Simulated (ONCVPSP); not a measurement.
dysprosium (Dy): ONCV pseudisation with PBEsol, scalar-relativistic reference atom.

The input file (ONCVPSP 4.0.1):

```
# ATOM AND REFERENCE CONFIGURATION
# atsym  z   nc   nv     iexc    psfile
  Dy 66.00   11    1  -116133      upf
#
#   n    l    f
    1    0    2.00
    2    0    2.00
    2    1    6.00
    3    0    2.00
    3    1    6.00
    3    2   10.00
    4    0    2.00
    4    1    6.00
    4    2   10.00
    5    0    2.00
    5    1    6.00
    4    3   10.00
#
# PSEUDOPOTENTIAL AND OPTIMIZATION
# lmax
    3
#
#   l,   rc,      ep,       ncon, nbas, qcut
    0    1.70    0.11    4    7    4.40
    1    2.05    0.03    4    8    4.20
    2    0.85    0.09    4    9   12.00
    3    0.90    0.00    3    8   18.00
#
# LOCAL POTENTIAL
# lloc, lpopt,  rc(5),   dvloc0
    4    4    0.75    1.00
#
# VANDERBILT-KLEINMAN-BYLANDER PROJECTORs
# l, nproj, debl
    0    2    1.20
    1    2    2.10
    2    2    2.60
    3    2    0.50
#
# MODEL CORE CHARGE
# icmod, fcfact, rcfact
    2    0.75    0.70
#
# LOG DERIVATIVE ANALYSIS
# epsh1, epsh2, depsh
   -2.00    5.00    0.02
#
# OUTPUT GRID
# rlmax, drl
    6.00    0.01
#
# TEST CONFIGURATIONS
# ncnf
    4
# nvcnf
#   n    l    f
    2
    4    3   10.00
    6    0    2.00
#
    2
    4    3   10.00
    6    0    1.00
#
    1
    4    3    9.00
#
    2
    4    3   10.00
    5    2    1.00
#
```

Command:

```bash
oncvpsp.x < Dy.dat > Dy.out
```

Output (shortened: citation, most of the input echo, consistency checks and plot data are left out):

```
ONCVPSP  (Optimized Norm-Conservinng Vanderbilt PSeudopotential)
scalar-relativistic version 4.0.1

#   n    l    f        energy (Ha)
    1    0    2.00    -1.9717877E+03
    2    0    2.00    -3.2878613E+02
    2    1    6.00    -2.9180628E+02
    3    0    2.00    -7.3571304E+01
    3    1    6.00    -6.2221318E+01
    3    2   10.00    -4.7625466E+01
    4    0    2.00    -1.4951639E+01
    4    1    6.00    -1.1215655E+01
    4    2   10.00    -6.1305791E+00
    5    0    2.00    -2.3179890E+00
    5    1    6.00    -1.4486106E+00
    4    3   10.00    -6.2856081E-01

Reference configufation results
  iterations    32
  all-electron total energy (Ha)   -1.21525871D+04

Begin loop to  construct optimized pseudo wave functions
and semi-local pseudopoentials for all angular momenta

   Wellstate for l =  0  n =  7
     eigenvalue =   0.1100
     asymptotic potential =   0.6100
     half-point radius =  5.2997

   Wellstate for l =  0  n =  7
     eigenvalue =   1.3100
     asymptotic potential =   1.8100
     half-point radius =  2.9732

Calculating optimized projector #   1

 for l=   0

    Fraction of norm inside rc  0.039870
    Optimizing pswf for qcut=   4.40 a_B^-1,  ecut=   9.69 Ha
    Residual kinetic energy error=  1.20D-01 Ha
 ERROR pspot:  first pseudo wave function has node,          program will stop
 ERROR pspot: try changing psp parameters for this l
```

The run stopped because the optimised pseudo-wave of the first projector has a node, so the radial equation cannot be inverted for a potential.

The run took about 0.3 s on one core of a shared server CPU.
